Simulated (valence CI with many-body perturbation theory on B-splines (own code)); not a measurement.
**Es XXXIV: key properties**

Method: valence CI with perturbative core correlation (CI+MBPT): six valence electrons over a frozen Dirac-Fock core [Kr] 4d10 4f14, radial functions for each j: 9 s, 9 p, 8 d, 6 f, 3 g, 1 h, with the one-electron correlation potential Σ1 (screened to all orders), the two-electron term Σ2, the three-electron term Σ3, Breit, model QED; selected single and double excitations, second order for the rest, scaled by the run's own slope (own B-spline code, finite nucleus).

No measured spectrum was set against this ion. As an estimate, large intervals hold to a few tenths of a per cent, small ones and those within an open d or f shell to about a per cent. Among the levels kept, up to 310 cm⁻¹ of a level comes from second order outside the variational space, and about a tenth of that is noise between levels of different J, which matters for small intervals. The list stops below the first excitations out of the core.

Levels are named by their leading jj configuration (3d3/2^4 stands for four electrons in 3d with j = 3/2), which in mixed levels can hold well under half, so a name can repeat and another be missing.

Rates and lifetimes use the calculated energies. Strong lines usually hold to 10 to 20 %, long lifetimes can be off by a factor of two.

Problem. What is the ground level?

Solution. (5s^2 5p1/2^2 5p3/2^2) J=2, composition 68 % 5s2 5p4 3P + 31 % 5s2 5p4 1D, g = 1.340.

Problem. Among levels below 1831500 cm⁻¹, which E1 lines absorb most strongly from the ground level?

Solution. to (5s^2 5p1/2^2 5p3/2 5d5/2) J=3 at 7.969 nm, f = 0.918; to (5s 5p1/2^2 5p3/2^3) J=2 at 6.336 nm, f = 0.340; to (5s 5p1/2^2 5p3/2^3) J=1 at 6.073 nm, f = 0.230.

Problem. What is the ionisation energy?

Solution. 1132.9 eV; NIST lists 1140 ± 60 eV (theoretical).

Problem. Where does the other parity begin?

Solution. At (5s^2 5p1/2^2 5p3/2 5d3/2) J=2, 1007000 cm⁻¹.

Problem. Name the longest-lived excited levels whose lifetime is computed, and their main decay.

Solution. (5s^2 5p1/2^2 5p3/2^2) J=0 at 50380 cm⁻¹ lives 226 ms, mostly by E2 to (5s^2 5p1/2^2 5p3/2^2) J=2; (5s^2 5p1/2^2 5p3/2 5d5/2) J=4 at 1176000 cm⁻¹ lives 22.9 μs, mostly by M1 to (5s^2 5p1/2^2 5p3/2 5d3/2) J=3; (5s^2 5p1/2^2 5p3/2 5d3/2) J=0 at 1022100 cm⁻¹ lives 3.14 μs, mostly by E1 to (5s^2 5p1/2 5p3/2^3) J=1.

Timing: the run behind this needed 6.9 min (wall time) on one thread of Intel Xeon at 2.3 GHz. The host was shared with other jobs, which can slow a run.
